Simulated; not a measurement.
A set of 12 reactions (group exchange), with CCSD(T)/CBS values in kJ/mol:

| reaction | ΔE |
| --- | --- |
| `CN([SiH3])B[SiH3]` + `FC1O[SiH2]1` → `F[C@H]1O[Si@H]1[SiH3]` + `CNB[SiH3]` | 23.0 |
| `[SiH3]N[SiH2][SeH]` + `C[SiH3]` → `C[SiH2][SiH2][SeH]` + `N[SiH3]` | 63.0 |
| `ClC[TeH]` + `CN[SiH3]` → `CN[SiH2]CCl` + H₂Te | -45.5 |
| `C[O][GeH]([F])[Cl]` + `BrCBr` → `C[O][GeH2][Cl]` + `FC(Br)Br` | 165.0 |
| `[CH3][AlH][Se]C` + `CC=O` → `C[Se]C(C)=O` + `[CH3][AlH2]` | 127.4 |
| `C=CO[Si](F)(F)F` + `C=CS[Si](F)(F)F` → `F[Si](F)(F)S[Si](F)(F)F` + `C=COC=C` | 69.7 |
| `C[CH2][AlH][CH2]C` + `CSC[CH2][AlH2]` → `C[CH2][AlH][AlH2]` + `CCCCSC` | 53.1 |
| `[SiH3]N[SiH2][SeH]` + `[SiH3]S` → `S[SiH2][SeH]` + `[SiH3]N[SiH3]` | 8.2 |
| `[SiH3]N[SiH2][SeH]` + `OP[SiH3]` → `OP[SiH2][SeH]` + `[SiH3]N[SiH3]` | 8.1 |
| `[SiH3][GaH][Cl]` + CH₃NH₂ → `N[CH2][GaH][SiH3]` + HCl | 151.5 |
| `FCC#CCF` + `FCF` → `FCC#CC(F)F` + `CF` | 8.3 |
| `[Cl][In]([Cl])[SeH]` + `[InH3]` → `[SeH][InH2]` + `[Cl][InH][Cl]` | -21.0 |

Computed with an electronic-structure code on PBE0-D4/def2-TZVP structures; ΔE is electronic, products minus reactants. CCSD(T)/CBS is the MP2 limit (def2-TZVPP, def2-QZVPP) plus CCSD(T) − MP2 in def2-TZVPP, frozen cores. This one scheme is used for every species. DFT in def2-TZVPP. B3LYP here is the variant with VWN-RPA as its local correlation; programs differ in this. Elements past krypton have def2 core potentials. For Br, Ga, Ge, In, Se, Te outer-core shells are correlated without core-valence functions, which leaves a few kJ/mol of doubt a bond. Scalar relativity is left out up to krypton. One conformer a species, not always the lowest. Close contacts that the SMILES don't draw, and that count in the energies: Al···S 2.49 Å in `CSC[CH2][AlH2]`.

Problem. Give the mean, mean absolute and largest difference (level minus CCSD(T)/CBS, kJ/mol) for: PBE-D4, PBE0-D4, B3LYP-D4, ωB97M-V, B2PLYP, PBE, r2SCAN, PBE0, MP2/def2-TZVPP, SCS-MP2/def2-TZVPP, CCSD(T)/def2-TZVPP, HF/CBS(def2), MP2/CBS(def2), CCSD/CBS(def2). (Estimate.)

Solution. The calculation gave: 
```
             level  mean  mean absolute  largest
            PBE-D4  -8.5            9.0    -24.3
           PBE0-D4  -5.3            6.4    -16.3
          B3LYP-D4  -2.0            4.0     -9.6
           ωB97M-V  -0.1            4.3     14.7
            B2PLYP  -0.3            2.6     10.1
               PBE  -9.0            9.7    -28.0
            r2SCAN  -3.4            6.8    -14.1
              PBE0  -5.7            7.3    -20.7
    MP2/def2-TZVPP   2.8            3.6      9.2
SCS-MP2/def2-TZVPP   2.9            3.6      9.3
CCSD(T)/def2-TZVPP  -0.6            1.4     -4.2
      HF/CBS(def2)   5.4           10.9     33.5
     MP2/CBS(def2)   3.4            3.8     12.8
    CCSD/CBS(def2)   0.8            1.9      5.0
```

The largest T1 diagnostic in the set is 0.016, for `F[C@H]1O[Si@H]1[SiH3]` (customary mark 0.02).

CCSD(T)/CBS is a level of theory with its own doubt, and the functionals carry their triple-zeta basis error, so these figures describe this set and don't rank the functionals.

Wall-clock times of runs on species here (2 to 18 atoms): PBE-D4/def2-TZVPP single point (45 runs), 0.25 to 5.5 s each on 2 to 4 threads, plus one NVIDIA H100 GPU for 3 of the runs; B3LYP-D4/def2-TZVPP single point (45 runs), 0.25 to 11 s each on 2 to 4 threads, plus one NVIDIA H100 GPU for 3 of the runs; wB97M-V/def2-TZVPP single point (45 runs), 0.8 to 22 s each on 2 to 4 threads, plus one NVIDIA H100 GPU for 3 of the runs; MP2/def2-QZVPP single point (33 runs), 3.3 to 46 s each on 2 to 4 threads, plus one NVIDIA H100 GPU for 4 of the runs; PBE0-D4/def2-TZVP relaxation (44 runs), 0.65 s to 1.9 min each on 2 to 4 threads, plus one NVIDIA H100 GPU for 4 of the runs; PBE0-D4/def2-TZVP vibrational analysis (34 runs), 1.5 s to 5 min each on 2 to 4 threads, plus one NVIDIA H100 GPU for one of the runs. They ran on various AMD EPYC, Arm Neoverse and Intel Xeon processors (where recorded). Some hosts and some GPUs were shared, so the times are rough. The program was a development build.
